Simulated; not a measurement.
A set of 12 reactions (isomerisation), with CCSD(T)/CBS values in kJ/mol:

| reaction | ΔE |
| --- | --- |
| `C=C1[SiH2]C1Br` → `[SiH3]C1=C(Br)C1` | 37.2 |
| `BN[SiH2]C=C` → `CN1CB[SiH2]1` | 228.2 |
| `O[CH]([SiH3])[SnH3]` → `[SiH3]C[O][SnH3]` | -40.9 |
| `C[N]1[SiH2][Al]1[CH3]` → `C=CN[SiH2][AlH2]` | 41.6 |
| `C=C1CS1` → `SC1=CC1` | 103.5 |
| `NC1C[SiH2]1` → `C/N=C\[SiH3]` | -20.0 |
| `N[SiH]([SiH3])CCl` → `C[SiH2]N[SiH2]Cl` | -245.4 |
| `C=C([SiH3])SC` → `C=CS[SiH2]C` | -101.9 |
| `CC/C=C\CC` → `C=CC(C)CC` | -2.8 |
| `[F][AlH][CH](F)[SiH3]` → `C[SiH2][Al]([F])[F]` | -323.4 |
| `C=CCOC(C)=O` → `O=C1CCCCO1` | -58.2 |
| `CBC=O` → `OC1BC1` | 119.0 |

Calculated with an electronic-structure code (gas phase, PBE0-D4/def2-TZVP geometries, no zero-point term in ΔE). CCSD(T)/CBS is the MP2 limit (def2-TZVPP, def2-QZVPP) plus CCSD(T) − MP2 in def2-TZVPP, frozen cores. Double bonds are as drawn, so ΔE can hold a change between cis and trans. DFT in def2-TZVPP. B3LYP here is the variant with VWN-RPA as its local correlation; programs differ in this. def2 core potentials past Kr. For Br, Sn outer-core shells are correlated without core-valence functions, which leaves a few kJ/mol of doubt a bond. Scalar relativity is left out up to krypton. Each species was taken in one conformer, which may not be the lowest.

**Question.** Give the mean, mean absolute and largest difference (level minus CCSD(T)/CBS, kJ/mol) for: r2SCAN-D4, PBE0-D4, ωB97X-V, ωB97M-V, B2PLYP, PBE0, B3LYP, HF/def2-TZVPP, MP2/def2-TZVPP, CCSD(T)/def2-TZVPP, HF/def2-QZVPP, MP2/def2-QZVPP, SCS-MP2/def2-QZVPP, CCSD/CBS(def2). (Best estimate.)

**Answer.** The calculation gave: 
```csv
level,mean,mean absolute,largest
r2SCAN-D4,-0.8,3.9,-12.5
PBE0-D4,-2.3,9.3,-29.4
ωB97X-V,-3.2,7.4,-21.5
ωB97M-V,-0.5,4.3,16.6
B2PLYP,0.9,5.1,9.7
PBE0,-1.9,8.8,-27.8
B3LYP,2.1,7.0,15.0
HF/def2-TZVPP,-3.1,15.1,-30.3
MP2/def2-TZVPP,-1.7,5.1,-12.1
CCSD(T)/def2-TZVPP,0.0,2.1,-6.2
HF/def2-QZVPP,-3.3,15.2,-30.1
MP2/def2-QZVPP,-1.8,5.8,-13.3
SCS-MP2/def2-QZVPP,-1.2,4.4,-10.9
CCSD/CBS(def2),-1.0,1.5,-3.4
```

The largest T1 diagnostic in the set is 0.016, for `C=CN[SiH2][AlH2]` (customary mark 0.02).

CCSD(T)/CBS is a level of theory with its own doubt, and the functionals carry their triple-zeta basis error, so these figures describe this set and don't rank the functionals.

Wall times of runs on species here (8 to 18 atoms): PBE0-D4/def2-TZVPP single point (24 runs), 1.5 to 10 s each on 2 to 4 threads, plus one NVIDIA H100 GPU for 4 of the runs; B97M-V/def2-TZVPP single point (13 runs), 4 to 18 s each on 2 to 4 threads, plus one NVIDIA H100 GPU for 2 of the runs; MP2/def2-QZVPP single point (24 runs), 4.2 to 47 s each on 2 to 4 threads, plus one NVIDIA H100 GPU for 4 of the runs; PBE0-D4/def2-TZVP vibrational analysis (12 runs), 87 s to 5.1 min each on 2 to 4 threads, plus one NVIDIA H100 GPU for one of the runs. They ran on various AMD EPYC, Arm Neoverse and Intel Xeon processors (where recorded). Some hosts and some GPUs were shared, and the program was a development build.
